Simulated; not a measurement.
Computed with an electronic-structure code on PBE0-D4/def2-TZVP structures; ΔE is electronic, products minus reactants. CCSD(T)/CBS is the MP2 limit (def2-TZVPP, def2-QZVPP) plus CCSD(T) − MP2 in def2-TZVPP, frozen cores. This one scheme is used for every species. Functionals use def2-TZVPP. Each species was taken in one conformer, which may not be the lowest.

`O[SiH](F)O[SiH2]F` + H–F → `O[SiH](F)F` + `O[SiH2]F`  (ligand exchange at the Si–O bond)

```
   level  ΔE (kJ/mol)
PBE-QIDH        -25.9
 r2SCANh        -30.6
```

Q: What does CCSD(T)/CBS give? (Best estimate.)

A: The calculation gave: -23.0 kJ/mol. The listed levels differ from it by -2.9, -7.6 kJ/mol.

Q: What do rigid-rotor, harmonic-oscillator terms from PBE0-D4/def2-TZVP frequencies (298.15 K, 1 bar) make of the CCSD(T)/CBS value? (Estimate.)

A: The calculation gave: ΔZPE = +4.9 kJ/mol, ΔH = -22.4 kJ/mol, ΔS = 1 J/(mol·K), ΔG = -22.6 kJ/mol. Modes under 50 cm⁻¹ make the entropy rough.

Largest T1 diagnostic among the species: 0.012.

From r2SCAN to r2SCAN0 (25 % exact exchange), in def2-TZVPP and without D4, ΔE moves by +3.1 kJ/mol. Leaving LDA and LC-ωPBE aside and taking each functional with its dispersion term where it has one, the values, not all of them listed here, spread over 10.0 kJ/mol, from B97M-V to BHLYP-D4. LDA lies +3.8 kJ/mol from PBE without D4.

Wall times of runs on species here (2 to 10 atoms): CCSD(T)/def2-QZVPP single point, 0.75 s on 2 threads; PBE0-D4/def2-TZVP vibrational analysis (4 runs), 1.2 s to 2.1 min each on 2 to 4 threads. The processor was AMD EPYC 7B13 (where recorded). Some hosts were shared, so the times are rough. The program was a development build.
